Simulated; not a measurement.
Species: C₂H₅O, SMILES `[CH2-]CO` (charge -1, multiplicity 1).

### Question
Give a relaxed geometry from B3LYP-D3(BJ)/def2-TZVPD.

### Answer
One answer among several that fit: the end point of this relaxation (other conformers can exist; outside a Z-matrix the atoms follow the SMILES, hydrogens last).
Z-matrix (Å, degrees):
```
C
H 1 1.1000
H 1 1.1002 2 107.95
C 1 1.4659 2 113.83 3 -127.60
H 4 1.0895 1 117.07 2 -7.07
H 4 1.0896 5 113.13 1 -140.81
O 1 1.5153 2 103.58 3 109.30
H 7 0.9723 1 98.35 2 123.48
```
